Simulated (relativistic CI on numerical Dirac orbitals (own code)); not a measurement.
Sensitivity of the levels of Hs²⁹⁺ to α and to the nuclear radius

These numbers are calculated, not measured: Dirac-Coulomb-Breit CI, separate exchange-only KLI orbitals for each configuration, derivatives by finite differences, unscaled Slater integrals, QED left out (own radial code, finite nucleus).

Configuration list (outside the closed core [Xe] 4f14): 5d¹⁰5f, 5d¹⁰6s, 5d¹⁰6p, 5d⁹5f², 5d⁹6s², 5d¹⁰6d, 5d⁹5f6s, 5d⁹6s6p. Levels of other configurations are missing.

With x = (α/α₀)² − 1 an excitation energy changes as ω = ω₀ + qx; K = 2q/ω₀ is the relative enhancement. Terms are leading LS components, so labels can repeat. The field-shift factor is F = δν/δ⟨r²⟩ for the transition from the lowest level.

Lowest level 5d¹⁰5f ²F°5/2.

```
        Level  ω₀ (cm⁻¹)    q (cm⁻¹)         K  F (GHz/fm²)
5d¹⁰5f ²F°7/2      54252       45840      1.69         25.8
 5d¹⁰6s ²S1/2      99157  -1.255e+06     -25.3         7530
5d¹⁰6p ²P°1/2     467899  -1.147e+06      -4.9         1600
5d¹⁰6p ²P°3/2    1016483     -236800    -0.466          246
 5d⁹5f² ⁴F3/2    1433767       -3939  -0.00549          202
 5d⁹5f² ⁴F5/2    1434067       -8117   -0.0113          201
 5d⁹5f² ⁴G7/2    1449468       -6440  -0.00889          202
5d⁹5f² ²K13/2    1464680      -10960    -0.015          202
 5d⁹5f² ⁴G5/2    1468815       -6603  -0.00899          208
 5d⁹5f² ⁴H9/2    1469451       -8571   -0.0117          203
5d⁹5f² ⁴I11/2    1479280       -9904   -0.0134          203
 5d⁹5f² ⁴D3/2    1482910       -2171  -0.00293          207
 5d⁹5f² ⁴F7/2    1483230       34610    0.0467          224
```

At this charge transitions that keep the count of f electrons are usually good to a few per cent. Terms inside the open d or f shell come out 10 to 20 % too wide with unscaled integrals. Levels that differ in their count of f electrons can be misplaced by several ten thousand cm⁻¹, since the correlation energy of f electrons is missing or only estimated; rates across such gaps can be off by orders of magnitude.
